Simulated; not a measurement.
Values are calculated unless marked as measured or tabulated.
Question: Rg I, configuration [Rn] 5f14 6d10 7s1 (a chosen configuration; the ground configuration is not known). Code: a radial shooting solver on a logarithmic mesh with Libxc functionals. Model: scalar-relativistic Kohn-Sham, PBE, spin-unpolarised, spherical densities, point nucleus. Some entries of the table are withheld. Estimate them.

| orbital | occ. | eigenvalue (eV) | <1/r> (bohr^-1) | r(max) (bohr) |
|---|---|---|---|---|
| 1s | 2 | -188950.9 | 187.6 | 0.005326 |
| 2s | 2 | -38301.37 | 44.08 | 0.03465 |
| 2p | 6 | -28724.48 | (1) | 0.03225 |
| 3s | 2 | -10225.09 | 15.64 | 0.1004 |
| 3p | 6 | -7672.881 | 12.12 | 0.1093 |
| 3d | 10 | -6141.121 | 10.92 | 0.09051 |
| 4s | 2 | -2898.477 | 6.814 | (2) |
| 4p | 6 | -2074.958 | 5.501 | 0.2499 |
| 4d | 10 | -1491.988 | 4.923 | 0.2527 |
| 4f | 14 | -946.5295 | 4.565 | 0.2131 |
| 5s | 2 | -739.3907 | 3.213 | 0.4450 |
| 5p | 6 | -467.1801 | 2.612 | 0.5110 |
| 5d | 10 | -256.1649 | 2.227 | 0.5625 |
| 6s | 2 | -127.3907 | 1.447 | 0.8869 |
| 5f | 14 | (3) | 1.779 | 0.6258 |
| 6p | 6 | -56.0434 | 1.096 | 1.085 |
| 7s | 1 | -8.4825 | 0.4983 | 2.140 |
| 6d | 10 | -6.3351 | 0.7027 | 1.445 |

Answer: 
(1) 2p <1/r> (bohr^-1): 30.99
(2) 4s r(max) (bohr): 0.2228
(3) 5f eigenvalue (eV): -63.0027

The calculation behind this needed 0.25 s on one thread (processor not recorded).
